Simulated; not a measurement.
Species: Po13+. Configuration: [Kr] 4d10 4f14 5s1 5p6 5d4 (not the ground configuration).

All-electron calculation, scalar-relativistic Kohn-Sham, BLYP, spin-polarised, spherical densities, finite nucleus; open shells are filled with parallel spins first (spin-orbit coupling, left out, can overturn this in heavy ions); Fermi nuclear charge, rms radius 5.5628 fm. Program: a radial shooting solver on a logarithmic mesh with Libxc functionals.

Energy parts (hartree):
total: -22129.3540
kinetic: 25177.2383
electron-nucleus: -54726.2184
Hartree: 7814.5005
exchange-correlation: -394.8744

Orbitals (lengths in bohr, moments of r in powers of bohr; r(max) is where P^2 peaks):
| orbital | occ. | eigenvalue (hartree) | <1/r> | <r^2> | <r^4> | r(max) |
|---|---|---|---|---|---|---|
| 1s up | 1 | -3434.964 | 105.2 | 0.0003356 | 3.136e-07 | 0.009481 |
| 1s down | 1 | -3434.954 | 105.2 | 0.0003356 | 3.136e-07 | 0.009481 |
| 2s up | 1 | -627.5410 | 24.73 | 0.005074 | 0.00004477 | 0.05526 |
| 2s down | 1 | -627.5084 | 24.73 | 0.005074 | 0.00004477 | 0.05526 |
| 2p up | 3 | -536.8993 | 21.54 | 0.004357 | 0.00003774 | 0.04622 |
| 2p down | 3 | -536.8712 | 21.54 | 0.004357 | 0.00003774 | 0.04622 |
| 3s up | 1 | -159.1228 | 9.164 | 0.03257 | 0.001598 | 0.1558 |
| 3s down | 1 | -159.1055 | 9.164 | 0.03257 | 0.001597 | 0.1558 |
| 3p up | 3 | -133.3027 | 8.244 | 0.03393 | 0.001802 | 0.1564 |
| 3p down | 3 | -133.2842 | 8.244 | 0.03393 | 0.001802 | 0.1564 |
| 3d up | 5 | -107.7261 | 7.722 | 0.02812 | 0.001383 | 0.1275 |
| 3d down | 5 | -107.7001 | 7.722 | 0.02812 | 0.001382 | 0.1275 |
| 4s up | 1 | -43.82592 | 3.965 | 0.1541 | 0.03411 | 0.3493 |
| 4s down | 1 | -43.78940 | 3.964 | 0.1541 | 0.03407 | 0.3494 |
| 4p up | 3 | -35.34813 | 3.554 | 0.1768 | 0.04587 | 0.3692 |
| 4p down | 3 | -35.31165 | 3.554 | 0.1766 | 0.04571 | 0.3693 |
| 4d up | 5 | -25.77117 | 3.204 | 0.1963 | 0.06001 | 0.3741 |
| 4d down | 5 | -25.72779 | 3.206 | 0.1957 | 0.05953 | 0.3742 |
| 4f up | 7 | -15.24940 | 2.837 | 0.2126 | 0.08361 | 0.3331 |
| 4f down | 7 | -15.19747 | 2.844 | 0.2106 | 0.08167 | 0.3331 |
| 5s up | 1 | -14.81893 | 1.759 | 0.6806 | 0.6425 | 0.7422 |
| 5s down | 0 | -14.61924 | 1.769 | 0.6769 | 0.6377 | 0.7392 |
| 5p up | 3 | -12.22089 | 1.557 | 0.8336 | 0.9718 | 0.8164 |
| 5p down | 3 | -12.00391 | 1.561 | 0.8332 | 0.9757 | 0.8135 |
| 5d up | 4 | -9.14886 | 1.327 | 1.101 | 1.733 | 0.9228 |
| 5d down | 0 | -8.93407 | 1.322 | 1.115 | 1.790 | 0.9221 |

The highest occupied level is 5d up at -248.95 eV. The configuration is held as typed, so some empty levels lie below it. The density falls to 0.001 e/bohr^3 at r = 2.16 bohr. The electron density at the nucleus is 3.486e+06 e/bohr^3 (large components only).

Timing: the calculation behind this needed 0.34 s of wall time on one thread (processor not recorded).
